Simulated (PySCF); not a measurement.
Constitutional and geometric isomers with formula CH7B2N. All species are isolated molecules in the gas phase. One relaxed conformer stands for each flexible species; it need not be the lowest. Strings in code marks are SMILES.

The vertical ionisation energy (Delta-SCF) from two functionals at the same geometries (B3LYP-D3(BJ)/def2-TZVP), both in PySCF: PBE-D3(BJ)/def2-TZVP and ωB97X-D3(BJ)/def2-TZVP. Delta-SCF ions had no search for a lower state. 

```csv
species,PBE-D3(BJ)/def2-TZVP (eV),ωB97X-D3(BJ)/def2-TZVP (eV)
`BBCN`,8.62,9.15
`BC(B)N`,9.24,9.44
`B(N)CB`,10.08,10.80
`CBBN` (C–B–B–N torsion 93°),9.36,9.93
```

Over these rows, drawn at random from the members with no instability flagged (it was tested for open shells, ions and some series alone), PBE minus ωB97X-D3(BJ): mean -0.50 eV, from -0.72 eV to -0.19 eV.
